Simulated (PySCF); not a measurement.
PySCF input (M06-2X/def2-TZVPD):

```python
from pyscf import gto, scf, dft

mol = gto.M(
    atom='''
    Li   -0.00000000   -0.00000000   -2.26434073
    I     0.00000000    0.00000000    0.12817023
    ''',
    basis='def2-tzvpd',
    ecp='def2-tzvp',
    charge=0,
    spin=2,
    symmetry='C2v',
    verbose=4,
)

mf = dft.UKS(mol, xc='m062x').density_fit(auxbasis='def2-universal-jkfit')
mf.grids.level = 4
mf.conv_tol = 1e-9
mf.max_cycle = 100
mf.max_memory = 1500
mf.kernel()
if not mf.converged:
    mf = mf.newton()
    mf.kernel(mf.make_rdm1())
mf.analyze()
```

End of the output:

```
Extra cycle  E= -305.079173025713  delta_E= -1.55e-11  |g|= 1.33e-06  |ddm|= 2.62e-05
converged SCF energy = -305.079173025713  <S^2> = 2.0057822  2S+1 = 3.0038523
**** SCF Summaries ****
Total Energy =                        -305.079173025713487
Nuclear Repulsion Energy =              16.588551309708528
One-electron Energy =                 -559.147824099707805
Two-electron Energy =                  237.480099764285768
Two-electron Coulomb Energy =          261.466553578425930
DFT Exchange-Correlation Energy =      -23.986453814140162
HOMO-LUMO gap [eV] =                    -2.165376114041023
Wave-function symmetry = B2
alpha occupancy for each irrep:     A1   A2   B1   B2
                                     8    1    3    3
beta  occupancy for each irrep:     A1   A2   B1   B2
                                     7    1    3    2
**** MO energy ****
alpha MO #1 (A1 #1), energy= -7.18064970398907 occ= 1
alpha MO #2 (B2 #1), energy= -5.18062375494973 occ= 1
alpha MO #3 (A1 #2), energy= -5.161413809008 occ= 1
alpha MO #4 (B1 #1), energy= -5.16016225818826 occ= 1
alpha MO #5 (A1 #3), energy= -2.17406018216241 occ= 1
alpha MO #6 (A1 #4), energy= -2.14869317842294 occ= 1
alpha MO #7 (B2 #2), energy= -2.14359025828834 occ= 1
alpha MO #8 (A2 #1), energy= -2.14227465764327 occ= 1
alpha MO #9 (A1 #5), energy= -2.12613393968248 occ= 1
alpha MO #10 (B1 #2), energy= -2.12583926535696 occ= 1
alpha MO #11 (A1 #6), energy= -0.863073315910658 occ= 1
alpha MO #12 (B2 #3), energy= -0.434283174028669 occ= 1
alpha MO #13 (A1 #7), energy= -0.416267811475478 occ= 1
alpha MO #14 (B1 #3), energy= -0.395680933940721 occ= 1
alpha MO #15 (A1 #8), energy= -0.125391364831409 occ= 1
alpha MO #16 (A1 #9), energy= -0.00500414977029884 occ= 0
alpha MO #17 (B2 #4), energy= -0.0015842445649934 occ= 0
alpha MO #18 (B1 #4), energy= 0.00330415391439143 occ= 0
alpha MO #19 (B2 #5), energy= 0.0259804215868353 occ= 0
alpha MO #20 (B1 #5), energy= 0.0287702610435607 occ= 0
alpha MO #21 (A1 #10), energy= 0.0396598302453262 occ= 0
alpha MO #22 (B2 #6), energy= 0.0735561115217482 occ= 0
alpha MO #23 (B1 #6), energy= 0.0772846151591748 occ= 0
alpha MO #24 (A1 #11), energy= 0.085440578187077 occ= 0
alpha MO #25 (A2 #2), energy= 0.0913993074895876 occ= 0
alpha MO #26 (A1 #12), energy= 0.0918713786974541 occ= 0
alpha MO #27 (A1 #13), energy= 0.103885699044397 occ= 0
alpha MO #28 (A1 #14), energy= 0.128452474579315 occ= 0
alpha MO #29 (B2 #7), energy= 0.139554009456017 occ= 0
alpha MO #30 (B1 #7), energy= 0.144034877654914 occ= 0
alpha MO #31 (A1 #15), energy= 0.179134128912025 occ= 0
alpha MO #32 (B2 #8), energy= 0.25152453323841 occ= 0
alpha MO #33 (B1 #8), energy= 0.254790126993363 occ= 0
alpha MO #34 (A1 #16), energy= 0.305101810995138 occ= 0
alpha MO #35 (A1 #17), energy= 0.339585673622473 occ= 0
alpha MO #36 (A2 #3), energy= 0.340906356599723 occ= 0
alpha MO #37 (B2 #9), energy= 0.343028065897212 occ= 0
alpha MO #38 (A1 #18), energy= 0.350569741438623 occ= 0
alpha MO #39 (B1 #9), energy= 0.353781975843692 occ= 0
alpha MO #40 (B2 #10), energy= 0.505765163765473 occ= 0
alpha MO #41 (B1 #10), energy= 0.509273771960354 occ= 0
alpha MO #42 (A1 #19), energy= 0.540586158602038 occ= 0
alpha MO #43 (A1 #20), energy= 0.664935260736992 occ= 0
alpha MO #44 (B2 #11), energy= 0.831239699670248 occ= 0
alpha MO #45 (B1 #11), energy= 0.836140286955453 occ= 0
alpha MO #46 (A1 #21), energy= 0.843016854919652 occ= 0
alpha MO #47 (A2 #4), energy= 0.844093190019108 occ= 0
alpha MO #48 (B2 #12), energy= 0.852608075477843 occ= 0
alpha MO #49 (B1 #12), energy= 0.876654082297833 occ= 0
alpha MO #50 (A1 #22), energy= 0.977244137516552 occ= 0
alpha MO #51 (B2 #13), energy= 1.17123581990309 occ= 0
alpha MO #52 (B1 #13), energy= 1.20837094235513 occ= 0
alpha MO #53 (A1 #23), energy= 1.20919657814813 occ= 0
alpha MO #54 (A1 #24), energy= 1.45282577582241 occ= 0
alpha MO #55 (A2 #5), energy= 1.4634941031439 occ= 0
alpha MO #56 (B2 #14), energy= 1.47946800933206 occ= 0
alpha MO #57 (A1 #25), energy= 1.47997733498097 occ= 0
alpha MO #58 (B1 #14), energy= 1.50921321192293 occ= 0
alpha MO #59 (A1 #26), energy= 1.69568655232028 occ= 0
alpha MO #60 (B2 #15), energy= 3.06510094696754 occ= 0
alpha MO #61 (B1 #15), energy= 3.06791275972142 occ= 0
alpha MO #62 (A1 #27), energy= 3.07303326001971 occ= 0
alpha MO #63 (A2 #6), energy= 3.07513129341753 occ= 0
alpha MO #64 (B2 #16), energy= 3.0782022187782 occ= 0
alpha MO #65 (B1 #16), energy= 3.09378503987366 occ= 0
alpha MO #66 (A1 #28), energy= 3.14251611575548 occ= 0
alpha MO #67 (A1 #29), energy= 4.27079097770959 occ= 0
alpha MO #68 (B2 #17), energy= 5.91107254793395 occ= 0
alpha MO #69 (B1 #17), energy= 5.91151875293164 occ= 0
alpha MO #70 (A1 #30), energy= 6.03460757887285 occ= 0
alpha MO #71 (A1 #31), energy= 14.0195799383785 occ= 0
alpha MO #72 (B2 #18), energy= 34.4302988488756 occ= 0
alpha MO #73 (B1 #18), energy= 34.4409473048768 occ= 0
alpha MO #74 (A1 #32), energy= 34.5251869590543 occ= 0
alpha MO #75 (A1 #33), energy= 42.6906767199802 occ= 0
alpha MO #76 (A1 #34), energy= 117.484387234287 occ= 0
beta  MO #1 (A1 #1), energy= -7.17701593408688 occ= 1
beta  MO #2 (B2 #1), energy= -5.17027862971142 occ= 1
beta  MO #3 (A1 #2), energy= -5.1600893700861 occ= 1
beta  MO #4 (B1 #1), energy= -5.15902887410499 occ= 1
beta  MO #5 (A1 #3), energy= -2.17005372498017 occ= 1
beta  MO #6 (A1 #4), energy= -2.1384710695685 occ= 1
beta  MO #7 (B2 #2), energy= -2.13408282486991 occ= 1
beta  MO #8 (A2 #1), energy= -2.13305892128833 occ= 1
beta  MO #9 (A1 #5), energy= -2.12485108952094 occ= 1
beta  MO #10 (B1 #2), energy= -2.12462657805185 occ= 1
beta  MO #11 (A1 #6), energy= -0.792357261807634 occ= 1
beta  MO #12 (A1 #7), energy= -0.396946270654659 occ= 1
beta  MO #13 (B1 #3), energy= -0.376171428423242 occ= 1
beta  MO #14 (B2 #3), energy= -0.204967469938643 occ= 0
beta  MO #15 (A1 #8), energy= -0.0348473257837432 occ= 0
beta  MO #16 (B2 #4), energy= 0.00971482319139039 occ= 0
beta  MO #17 (B1 #4), energy= 0.0127837618507183 occ= 0
beta  MO #18 (A1 #9), energy= 0.0189614035271406 occ= 0
beta  MO #19 (A1 #10), energy= 0.0370075266626975 occ= 0
beta  MO #20 (B1 #5), energy= 0.0429789337427566 occ= 0
beta  MO #21 (B2 #5), energy= 0.0496157622404301 occ= 0
beta  MO #22 (A2 #2), energy= 0.063816204769255 occ= 0
beta  MO #23 (A1 #11), energy= 0.0667450441985533 occ= 0
beta  MO #24 (A1 #12), energy= 0.13401020400794 occ= 0
beta  MO #25 (B1 #6), energy= 0.147714990594628 occ= 0
beta  MO #26 (B2 #6), energy= 0.153130069897108 occ= 0
[...]
```

This state (charge 0, triplet) is run at the relaxed geometry of the species with charge 0 and multiplicity 1, and is a spin state other than that species' own.
